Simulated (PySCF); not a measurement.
SiBr₂F₂, SMILES F[Si](F)(Br)Br. Heavy atoms are numbered as in [F:1][Si:2]([F:3])([Br:4])[Br:5].

Geometry: PBE0-D3(BJ)/def2-SVP.

All values below come from PBE/def2-TZVP in PySCF.

ESP charges are fitted to the potential on shells at 1.4 to 2.0 van der Waals radii. Atomic charges (e), one atom of each kind:

```json
[
 {"atom": "F1", "Mulliken": "-0.23", "meta-Löwdin": "-0.46", "ESP fit": "-0.05", "Löwdin": "0.06", "IAO": "(withheld)"},
 {"atom": "Si2", "Mulliken": "0.69", "meta-Löwdin": "1.28", "ESP fit": "-0.02", "Löwdin": "-0.69", "IAO": "(withheld)"},
 {"atom": "Br4", "Mulliken": "-0.11", "meta-Löwdin": "-0.19", "ESP fit": "0.06", "Löwdin": "0.29", "IAO": "(withheld)"}
]
```

Fill in the missing entries. (The exact figures need the calculation; the answer reports its results.)


- F1, IAO: -0.49
- Si2, IAO: 1.37
- Br4, IAO: -0.19

Give the Mayer and Wiberg (Löwdin basis) orders of the bonds. (An estimate is asked for; the answer gives what the named calculation found.)


| bond | Mayer | Wiberg |
|---|---|---|
| F1–Si2 | 1.20 | 1.77 |
| Si2–F3 | 1.20 | 1.77 |
| Si2–Br4 | 1.26 | 1.87 |
| Si2–Br5 | 1.26 | 1.87 |
